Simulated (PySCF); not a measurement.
**Identify the compound**

Molecular formula: C5H9BO2. Simulated spectra:

¹H NMR (600 MHz, computed): δ 7.52 (d, J = 4.5 Hz, 1H), 5.36 (d, J = 4.5 Hz, 1H), 3.71 (br, 2H), 2.37 (q, J = 8.1 Hz, 2H), 1.15 (t, J = 8.1 Hz, 3H).

¹³C{¹H} NMR (computed): δ 202.2 (C), 183.7 (CH), 105.7 (CH), 33.9 (CH2), 8.3 (CH3).

In vacuum, averaged over atoms made equivalent by symmetry, fast rotation or ring inversion, one computed conformer, relativity neglected. J couplings at B3LYP/pcJ-1 (spin–dipole term only in couplings to heteroatoms); shieldings: GIAO B3LYP/pcSseg-1; coordinates at the PBE0-D3(BJ)/def2-SVP level; PySCF 2.14.0 with density-fitted response routines.

Shifts are taken against calculated references (same method and geometry level): ¹H, ¹³C against TMS.

Question: Which candidate is it?
A. OB(O)[C@@]12CC[C@@H]1C2
B. C[C@@H]1C/C1=C\B(O)O
C. CCC1=CC=[O+][BH2-]O1
D. C[C@@H]1C/C1=C/B(O)O
E. C=C[C@H]1CCOBO1

Answer: C. 

1. 5 carbon signals for 5 carbons: no two carbons are equivalent.
2. Carbon types of the structure: 1 × C, 2 × CH, 1 × CH2, 1 × CH3, leaving 2 H on heteroatoms.
3. δC 202.2: alkene carbon bearing oxygen; an sp2 carbon further deshielded by the attached heteroatom.
4. δC 183.7: aldehyde carbonyl carbon; low-lying n→π* states of the double bond to the heteroatom give a large paramagnetic term (-254 ppm).
5. δC 105.7: β carbon of an enol-ether or enamine type C=C; the O or N lone pair pushes π density onto this β carbon and shields it.
6. δC 33.9: allylic sp3 CH2; saturated and bonded to C and H only.
7. δH 2.37: hydrogen on an allylic sp3 CH2; allylic position.
8. The protons at 1.15 and 2.37 share a coupling of 8.1 Hz (vicinal).
9. The protons at 5.36 and 7.52 share a coupling of 4.5 Hz (vicinal).

The others: C[C@@H]1C/C1=C\B(O)O has carbons computed at 158.9, 119.5, 20.2, 11.3, 9.4; C[C@@H]1C/C1=C/B(O)O has carbons computed at 170.9, 114.5, 19.6, 15.0, 11.7; OB(O)[C@@]12CC[C@@H]1C2 would give 7 signals for carbon-bound and other non-exchanging H, not 5; C=C[C@H]1CCOBO1 would give 9 signals for carbon-bound and other non-exchanging H, not 5.

Hydrogens on boron are broadened and split by ¹¹B (spin 3/2, 80 %) and 10B (spin 3). Multiplet labels drop couplings under 1 Hz and merge nearly equal ones. Unscaled 3J(H,H) at this level run about 10 % above measured values. Shifts are as computed. Against solution values, carbons near 30 ppm lie about +2 ppm off and those near 130 ppm about +6 ppm. Of 1313 compounds with measured shifts, 239 miss one by over three times the rms of a fit or turn the order of signals round; such compounds aren't used in these exercises.

Wall-clock times with 17 atoms in the input: B3LYP/pcSseg-1 NMR shielding (5 runs), 18 to 43 s each; B3LYP/pcJ-1 indirect spin-spin coupling, 79 s. They ran on one thread of various Arm Neoverse processors. This isn't a like-for-like benchmark. The hosts were shared, so the times are rough.
